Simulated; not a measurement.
Reactions of C3H5Br (`C=CCBr`).

Isolated molecules relaxed with PBE0-D4/def2-TZVP; ΔE leaves out vibrations. CCSD(T)/CBS is the MP2 limit (def2-TZVPP, def2-QZVPP) plus CCSD(T) − MP2 in def2-TZVPP, frozen cores. This one scheme is used for every species. Functionals use def2-TZVPP. For Br outer-core shells are correlated without core-valence functions, which leaves a few kJ/mol of doubt a bond. Scalar relativity is left out up to krypton. Each species was taken in one conformer, which may not be the lowest.

| reaction | HF/CBS(def2) (kJ/mol) | ωB97X-V (kJ/mol) | CCSD(T)/CBS(def2) (kJ/mol) |
| --- | --- | --- | --- |
| `C=CCBr` + `CC(=O)O` → `C=CCOC(C)=O` + HBr | 24 | 22 | 27 |
| `C=CCBr` + `N=CO` → `N=C(O)CBr` + `C=C` | 2 | -4 | -3 |
| `C=CCBr` + `[SiH3]S` → `C=CS[SiH3]` + `CBr` | 21 | 14 | 16 |
| `C=CCBr` + `CN[SiH3]` → `C=CN(C)[SiH3]` + `CBr` | 2 | -9 | -4 |

Largest T1 diagnostic: 0.015, for `CC(=O)O`.

Wall times of runs on species here: PBE0-D4/def2-TZVP vibrational analysis (10 runs), 3.5 s to 3.8 min each. They ran on 2 to 4 threads of various AMD EPYC, Arm Neoverse and Intel Xeon processors (where recorded). Some shared hosts; development build.
